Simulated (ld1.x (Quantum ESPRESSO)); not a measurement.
**LDA (PZ) ultrasoft dataset for iron, fully relativistic all-electron reference.**

The input file (ld1.x (Quantum ESPRESSO) 7.5):

```
&input
   title='Fe', zed=26., rel=2, dft='PZ', iswitch=3,
   config='[Ar] 3d6 4s2 4p0 4f-2', rel_dist='average',
   nld=7, rlderiv=3.70, eminld=-3.0, emaxld=5.0, deld=0.02
 /
 &inputp
   pseudotype=3, tm=.true., lloc=-1, rcloc=3.20,
   nlcc=.false.,
   which_augfun='PSQ', rmatch_augfun_nc=.true.,
   file_pseudopw='Fe.UPF', file_wfcaegen='ae.wfc', file_wfcncgen='nc.wfc', file_beta='beta', file_chi='chi', file_wfcusgen='us.wfc'
 /
7
4S  1  0   2.00   0.00  2.00  2.70  0.0
4S  1  0   0.00   0.05  2.00  2.70  0.0
4P  2  1   0.00   0.00  2.35  2.90  0.0
4P  2  1   0.00   2.85  2.35  2.90  0.0
3D  3  2   6.00   0.00  1.80  2.15  0.0
3D  3  2   0.00   0.90  1.80  2.15  0.0
4F  4  3  -2.00   0.10  3.10  3.40  0.0
 &test
   configts(1)='3d6 4s2 4p0'
 /
```

Command:

```bash
ld1.x < Fe.in > Fe.out
```

Resulting log (shortened: banner, matrices, multipoles, cross overlaps and the repeated all-electron block are left out):

```
Program LD1 v.7.5

     !!!!!!!!!!!!!!!!!!! WARNING !!!!!!!!!!!!!!!!!!!!!!!
     Message from routine ld1_readin:
     US requires at least two energies per channel 4F
     !!!!!!!!!!!!!!!!!!!!!!!!!!!!!!!!!!!!!!!!!!!!!!!!!!!

     !!!!!!!!!!!!!!!!!!! WARNING !!!!!!!!!!!!!!!!!!!!!!!
     Message from routine ld1_readin:
     US requires at least two energies per channel 4F
     !!!!!!!!!!!!!!!!!!!!!!!!!!!!!!!!!!!!!!!!!!!!!!!!!!!
     --------------------------- All-electron run ----------------------------

     Fe
     dirac relativistic calculation

     atomic number is 26.00
     dft =PZ   lsd =0 sic =0 latt =0  beta=0.20 tr2=1.0E-14
     Exchange-correlation= PZ
                           (   1   1   0   0   0   0   0)
     mesh =1191 r(mesh) = 101.18024 a.u. xmin = -7.00 dx = 0.01250
     1 Ry =  13.60569312 eV, c = 137.03599908

     n l j   nl                  e(Ry)          e(Ha)          e(eV)
     Spin orbit split results
     1 0 0.5 1S 1( 2.00)      -513.1511      -256.5756     -6981.7770
     2 0 0.5 2S 1( 2.00)       -60.0976       -30.0488      -817.6692
     2 1 0.5 2P 1( 2.00)       -51.8983       -25.9491      -706.1119
     2 1 1.5 2P 1( 4.00)       -50.9832       -25.4916      -693.6619
     3 0 0.5 3S 1( 2.00)        -6.8714        -3.4357       -93.4903
     3 1 0.5 3P 1( 2.00)        -4.4800        -2.2400       -60.9540
     3 1 1.5 3P 1( 4.00)        -4.3658        -2.1829       -59.4004
     3 2 1.5 3D 1( 2.40)        -0.5764        -0.2882        -7.8426
     3 2 2.5 3D 1( 3.60)        -0.5652        -0.2826        -7.6895
     4 0 0.5 4S 1( 2.00)        -0.4034        -0.2017        -5.4883
     4 1 0.5 4P 1( 0.00)        -0.1079        -0.0539        -1.4676
     4 1 1.5 4P 1( 0.00)        -0.1043        -0.0522        -1.4198
     Averaged results
     1 0     1S 1( 2.00)      -513.1511      -256.5756     -6981.7770
     2 0     2S 1( 2.00)       -60.0976       -30.0488      -817.6692
     2 1     2P 1( 6.00)       -51.2882       -25.6441      -697.8119
     3 0     3S 1( 2.00)        -6.8714        -3.4357       -93.4903
     3 1     3P 1( 6.00)        -4.4039        -2.2020       -59.9183
     3 2     3D 1( 6.00)        -0.5697        -0.2848        -7.7508
     4 0     4S 1( 2.00)        -0.4034        -0.2017        -5.4883
     4 1     4P 1( 0.00)        -0.1055        -0.0528        -1.4357

     final scf error:  8.1E-15 reached in  34 iterations

     Etot =   -2540.422167 Ry,   -1270.211084 Ha,  -34564.204410 eV

     Ekin =    2574.549167 Ry,    1287.274584 Ha,   35028.525902 eV
     Encl =   -6084.731394 Ry,   -3042.365697 Ha,  -82786.988081 eV
     Eh   =    1076.299970 Ry,     538.149985 Ha,   14643.807097 eV
     Exc  =    -106.539911 Ry,     -53.269955 Ha,   -1449.549328 eV

     normalization and overlap integrals

     s(1S/1S) =  1.000000  <r> =   0.0586  <r2> =    0.0046  r(max) =   0.0385
     s(2S/2S) =  1.000000  <r> =   0.2674  <r2> =    0.0845  r(max) =   0.2241
     s(2P/2P) =  1.000000  <r> =   0.2337  <r2> =    0.0673  r(max) =   0.1790
     s(2P/2P) =  1.000000  <r> =   0.2368  <r2> =    0.0689  r(max) =   0.1812
     s(3S/3S) =  1.000000  <r> =   0.8121  <r2> =    0.7625  r(max) =   0.6990
     s(3P/3P) =  1.000000  <r> =   0.8523  <r2> =    0.8586  r(max) =   0.7078
     s(3P/3P) =  1.000000  <r> =   0.8619  <r2> =    0.8781  r(max) =   0.7167
     s(3D/3D) =  1.000000  <r> =   1.1365  <r2> =    1.7492  r(max) =   0.7078
     s(3D/3D) =  1.000000  <r> =   1.1436  <r2> =    1.7730  r(max) =   0.7078
     s(4S/4S) =  1.000000  <r> =   2.9634  <r2> =   10.2262  r(max) =   2.3795
     s(4P/4P) =  1.000000  <r> =   4.2895  <r2> =   22.1000  r(max) =   3.2524
     s(4P/4P) =  1.000000  <r> =   4.3437  <r2> =   22.6618  r(max) =   3.2933

     ------------------------ End of All-electron run ------------------------

     --------------------- Generating US pseudopotential ---------------------

      Generating local potential from pseudized AE potential:
      Matching radius rcloc =   3.2000

      Local pseudo, rcloc= 3.212 Estimated cut-off energy=     2.35 Ry

     Fully relativistic calculation: |psi|^2

     Wfc 4S LC norm =  0.99996862 SC norm =  0.00003047 missing  0.00000091

     Wfc 4P LC norm =  0.99998526 SC norm =  0.00001467 missing  0.00000007

     Wfc 4P LC norm =  0.99998562 SC norm =  0.00001229 missing  0.00000210

     Wfc 3D LC norm =  0.99981062 SC norm =  0.00018938 missing  0.00000001

     Wfc 3D LC norm =  0.99981219 SC norm =  0.00018772 missing  0.00000009
      Wfc-us  4S rcutus= 2.696  Estimated cut-off energy=     6.32 Ry
      Wfc-us  4S rcutus= 2.696  Estimated cut-off energy=     7.28 Ry
      Wfc-us  4P rcutus= 2.906  Estimated cut-off energy=     8.72 Ry
      Wfc-us  4P rcutus= 2.906  Estimated cut-off energy=     8.70 Ry
      Wfc-us  4P rcutus= 2.906  Estimated cut-off energy=    18.19 Ry
      Wfc-us  4P rcutus= 2.906  Estimated cut-off energy=    18.09 Ry
      Wfc-us  3D rcutus= 2.153  Estimated cut-off energy=    25.49 Ry
      Wfc-us  3D rcutus= 2.153  Estimated cut-off energy=    25.48 Ry
      Wfc-us  3D rcutus= 2.153  Estimated cut-off energy=    21.41 Ry
      Wfc-us  3D rcutus= 2.153  Estimated cut-off energy=    21.39 Ry
      Wfc-us  4F rcutus= 3.377  Estimated cut-off energy=    12.15 Ry
      Wfc-us  4F rcutus= 3.377  Estimated cut-off energy=    12.15 Ry

     Q pseudized with Bessel functions
     Expected ecutrho=     168.3286 due to l1=  2   l2=  3

     ------------------- End of pseudopotential generation -------------------

     Computing logarithmic derivative in   3.70867
     Computing logarithmic derivative in   3.70867
     Computing the partial wave expansion
     R is outside the sphere for l=    0 j= 0.50
     R is outside the sphere for l=    0 j= 0.50
     R is outside the sphere for l=    1 j= 0.50
     R is outside the sphere for l=    1 j= 0.50
     R is outside the sphere for l=    1 j= 1.50
     R is outside the sphere for l=    1 j= 1.50
     R is outside the sphere for l=    2 j= 1.50
     R is outside the sphere for l=    2 j= 1.50
     R is outside the sphere for l=    2 j= 2.50
     R is outside the sphere for l=    2 j= 2.50
     R is outside the sphere for l=    3 j= 2.50
     R is outside the sphere for l=    3 j= 3.50

     ---------------------- Testing the pseudopotential ----------------------

     Fe
     dirac relativistic calculation

     atomic number is 26.00   valence charge is  8.00
     dft =PZ   lsd =0 sic =0 latt =0  beta=0.20 tr2=1.0E-14
     mesh =1191 r(mesh) = 101.18024 xmin = -7.00 dx = 0.01250

     n l  j  nl             e AE (Ry)       e PS (Ry)    De AE-PS (Ry)
     3 2 1.5 3D   1( 2.40)       -0.57642       -0.57642       -0.00000
     3 2 2.5 3D   1( 3.60)       -0.56517       -0.56517        0.00000
     1 0 0.5 4S   1( 2.00)       -0.40338       -0.40338        0.00000
     2 1 0.5 4P   1( 0.00)       -0.10787       -0.10787       -0.00000
     2 1 1.5 4P   1( 0.00)       -0.10435       -0.10435        0.00000

     eps = 6.6E-16  iter =  3

     Etot =   -2540.422167 Ry,   -1270.211084 Ha,  -34564.204410 eV
     Etotps =   -41.502582 Ry,     -20.751291 Ha,    -564.671394 eV

     Ekin =       8.941652 Ry,       4.470826 Ha,     121.657375 eV
     Encl =     -82.322194 Ry,     -41.161097 Ha,   -1120.050515 eV
     Ehrt =      39.680459 Ry,      19.840229 Ha,     539.880144 eV
     Ecxc =      -7.741755 Ry,      -3.870878 Ha,    -105.331944 eV
     Epseu=      -0.060743 Ry,      -0.030372 Ha,      -0.826454 eV

     ---------------------- End of pseudopotential test ----------------------
```

Generation and configuration tests took about 1.9 s on one core of a shared server CPU.

Transferability test of the new file with ld1.x, input:

```
&input
   title='Fe', zed=26., rel=2, dft='PZ', iswitch=2,
   config='[Ar] 3d6 4s2 4p0 4f-2', rel_dist='average'
 /
 &test
   file_pseudo='Fe.UPF', nconf=8,
   configts(1)='3d6 4s2 4p0',
   configts(2)='3d6 4s1 4p0',
   configts(3)='3d6 4s0 4p0',
   configts(4)='3d5 4s0 4p0',
   configts(5)='3d5 4s2 4p0',
   configts(6)='3d7 4s0 4p0',
   configts(7)='3d6.5 4s1.5 4p0',
   configts(8)='3d6 4s1 4p1'
 /
```

```bash
ld1.x < Fe.test.in > Fe.test.out
```

Pseudopotential blocks of its output, shortened (energy terms left out; the distinct warnings before each block abridged to one line each):

```
     ---------------------- Testing the pseudopotential ----------------------

     n l  j  nl             e AE (Ry)       e PS (Ry)    De AE-PS (Ry)
     3 2 1.5 3D   1( 2.40)       -0.57642       -0.57642       -0.00000
     3 2 2.5 3D   1( 3.60)       -0.56517       -0.56517        0.00000
     1 0 0.5 4S   1( 2.00)       -0.40338       -0.40338        0.00000
     2 1 0.5 4P   1( 0.00)       -0.10787       -0.10787       -0.00000
     2 1 1.5 4P   1( 0.00)       -0.10435       -0.10435        0.00000

     eps = 6.6E-16  iter =  3

     Etot =   -2540.422167 Ry,   -1270.211084 Ha,  -34564.204410 eV
     Etotps =   -41.502582 Ry,     -20.751291 Ha,    -564.671394 eV

     ---------------------- End of pseudopotential test ----------------------

          ---------------------- Testing the pseudopotential ----------------------

     n l  j  nl             e AE (Ry)       e PS (Ry)    De AE-PS (Ry)
     3 2 1.5 3D   1( 2.40)       -1.20277       -1.19920       -0.00356
     3 2 2.5 3D   1( 3.60)       -1.19135       -1.18779       -0.00356
     1 0 0.5 4S   1( 1.00)       -0.92851       -0.92805       -0.00046
     2 1 0.5 4P   1( 0.00)       -0.55898       -0.55916        0.00019
     2 1 1.5 4P   1( 0.00)       -0.55254       -0.55270        0.00016

     eps = 2.1E-16  iter =  9

     Etot =   -2539.762068 Ry,   -1269.881034 Ha,  -34555.223302 eV
     Etotps =   -40.842626 Ry,     -20.421313 Ha,    -555.692233 eV
     dEtot_ae =       0.660099 Ry
     dEtot_ps =       0.659956 Ry,   Delta E=       0.000143 Ry

     ---------------------- End of pseudopotential test ----------------------

          ---------------------- Testing the pseudopotential ----------------------

     n l  j  nl             e AE (Ry)       e PS (Ry)    De AE-PS (Ry)
     3 2 1.5 3D   1( 2.40)       -1.92028       -1.90885       -0.01143  !
     3 2 2.5 3D   1( 3.60)       -1.90861       -1.89719       -0.01142  !
     1 0 0.5 4S   1( 0.00)       -1.49664       -1.49304       -0.00361
     2 1 0.5 4P   1( 0.00)       -1.05903       -1.05827       -0.00076
     2 1 1.5 4P   1( 0.00)       -1.04948       -1.04860       -0.00088

     eps = 1.6E-16  iter =  7

     Etot =   -2538.549910 Ry,   -1269.274955 Ha,  -34538.731052 eV
     Etotps =   -39.632090 Ry,     -19.816045 Ha,    -539.222051 eV
     dEtot_ae =       1.872257 Ry
     dEtot_ps =       1.870492 Ry,   Delta E=       0.001765 Ry

     ---------------------- End of pseudopotential test ----------------------

          Warning: n=3, l=2 expected 0 nodes, found 1
     ---------------------- Testing the pseudopotential ----------------------

     n l  j  nl             e AE (Ry)       e PS (Ry)    De AE-PS (Ry)
     3 2 1.5 3D   1( 2.00)       -3.20580       -3.22829        0.02249  !
     3 2 2.5 3D   1( 3.00)       -3.19262       -3.21507        0.02245  !
     1 0 0.5 4S   1( 0.00)       -2.30282       -2.28947       -0.01335  !
     2 1 0.5 4P   1( 0.00)       -1.77706       -1.74803       -0.02903  !
     2 1 1.5 4P   1( 0.00)       -1.76297       -1.73638       -0.02659  !

     eps = 3.5E-15  iter = 11

     Etot =   -2536.012134 Ry,   -1268.006067 Ha,  -34504.202854 eV
     Etotps =   -37.091855 Ry,     -18.545928 Ha,    -504.660400 eV
     dEtot_ae =       4.410033 Ry
     dEtot_ps =       4.410727 Ry,   Delta E=      -0.000694 Ry

     ---------------------- End of pseudopotential test ----------------------

          ---------------------- Testing the pseudopotential ----------------------

     n l  j  nl             e AE (Ry)       e PS (Ry)    De AE-PS (Ry)
     3 2 1.5 3D   1( 2.00)       -1.61107       -1.63595        0.02488  !
     3 2 2.5 3D   1( 3.00)       -1.59839       -1.62325        0.02485  !
     1 0 0.5 4S   1( 2.00)       -1.05123       -1.04970       -0.00153
     2 1 0.5 4P   1( 0.00)       -0.64370       -0.63782       -0.00589  !
     2 1 1.5 4P   1( 0.00)       -0.63583       -0.63063       -0.00520  !

     eps = 8.0E-15  iter = 17

     Etot =   -2539.358241 Ry,   -1269.679120 Ha,  -34549.728956 eV
     Etotps =   -40.428201 Ry,     -20.214100 Ha,    -550.053690 eV
     dEtot_ae =       1.063926 Ry
     dEtot_ps =       1.074381 Ry,   Delta E=      -0.010455 Ry

     ---------------------- End of pseudopotential test ----------------------

          ---------------------- Testing the pseudopotential ----------------------

     n l  j  nl             e AE (Ry)       e PS (Ry)    De AE-PS (Ry)
     3 2 1.5 3D   1( 2.80)       -0.87381       -0.86473       -0.00908  !
     3 2 2.5 3D   1( 4.20)       -0.86354       -0.85456       -0.00898  !
     1 0 0.5 4S   1( 0.00)       -0.81030       -0.81754        0.00723  !
     2 1 0.5 4P   1( 0.00)       -0.47125       -0.47854        0.00728  !
     2 1 1.5 4P   1( 0.00)       -0.46587       -0.47286        0.00699  !

     eps = 9.9E-15  iter = 12

     Etot =   -2539.918014 Ry,   -1269.959007 Ha,  -34557.345052 eV
     Etotps =   -40.987628 Ry,     -20.493814 Ha,    -557.665094 eV
     dEtot_ae =       0.504154 Ry
     dEtot_ps =       0.514954 Ry,   Delta E=      -0.010800 Ry

     ---------------------- End of pseudopotential test ----------------------

          ---------------------- Testing the pseudopotential ----------------------

     n l  j  nl             e AE (Ry)       e PS (Ry)    De AE-PS (Ry)
     3 2 1.5 3D   1( 2.60)       -0.42759       -0.42311       -0.00448
     3 2 2.5 3D   1( 3.90)       -0.41695       -0.41251       -0.00444
     1 0 0.5 4S   1( 1.50)       -0.36384       -0.36541        0.00158
     2 1 0.5 4P   1( 0.00)       -0.08898       -0.08972        0.00075
     2 1 1.5 4P   1( 0.00)       -0.08602       -0.08674        0.00071

     eps = 6.4E-15  iter = 12

     Etot =   -2540.477199 Ry,   -1270.238600 Ha,  -34564.953156 eV
     Etotps =   -41.555936 Ry,     -20.777968 Ha,    -565.397309 eV
     dEtot_ae =      -0.055032 Ry
     dEtot_ps =      -0.053354 Ry,   Delta E=      -0.001678 Ry

     ---------------------- End of pseudopotential test ----------------------

          ---------------------- Testing the pseudopotential ----------------------

     n l  j  nl             e AE (Ry)       e PS (Ry)    De AE-PS (Ry)
     3 2 1.5 3D   1( 2.40)       -0.69912       -0.69829       -0.00083
     3 2 2.5 3D   1( 3.60)       -0.68777       -0.68693       -0.00084
     1 0 0.5 4S   1( 1.00)       -0.48248       -0.48213       -0.00035
     2 1 0.5 4P   1( 0.33)       -0.16843       -0.16842       -0.00002
     2 1 1.5 4P   1( 0.67)       -0.16432       -0.16431       -0.00001

     eps = 1.6E-15  iter = 10

     Etot =   -2540.115155 Ry,   -1270.057578 Ha,  -34560.027302 eV
     Etotps =   -41.195727 Ry,     -20.597864 Ha,    -560.496426 eV
     dEtot_ae =       0.307012 Ry
     dEtot_ps =       0.306854 Ry,   Delta E=       0.000157 Ry

     ---------------------- End of pseudopotential test ----------------------
```
